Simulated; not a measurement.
Values are calculated unless marked as measured or tabulated.
Correlation energies from several functionals, in hartree. Species: Lu+ [Xe] 4f14 6s2; Fr [Rn] 7s1; Se4+ [Ar] 3d10 4s2. Level of theory: non-relativistic Kohn-Sham, LDA (Slater exchange, Perdew-Wang correlation), spin-polarised, spherical densities, point nucleus (a radial shooting solver on a logarithmic mesh with Libxc functionals). Every spin shell is full or empty, so the densities are truly spherical. Functionals are evaluated on that one density, not self-consistently.

| functional | Lu+ | Fr | Se4+ |
|---|---|---|---|
| PW92 | -7.1835 | -9.0785 | -2.8616 |
| VWN5 | -7.2134 | -9.1144 | -2.8749 |
| PZ | -7.1877 | -9.0891 | -2.8588 |
| Wigner | -3.7783 | -4.6672 | -1.6154 |
| Chachiyo | -7.1019 | -8.9818 | -2.8219 |
| PBEsol | -4.6782 | -6.0037 | -1.7122 |
| P86 | -4.6957 | -6.0360 | -1.7029 |
| PW91 | -4.4774 | -5.7549 | -1.6296 |
| AM05 | -6.7482 | -8.5644 | -2.6418 |
| OP (B88) | -3.6786 | -4.6139 | -1.4629 |
| TPSS | -4.1654 | -5.3633 | -1.4979 |
| revTPSS | -4.2046 | -5.4090 | -1.5185 |
| SCAN | -4.2356 | -5.4011 | -1.5054 |
| B95 | -5.1759 | -6.6749 | -1.8309 |
| Tao-Mo | -4.0666 | -5.2483 | -1.4299 |

Timing: 3 timed runs behind this took 0.24 to 0.44 s of wall time each, on one thread (processor not recorded).
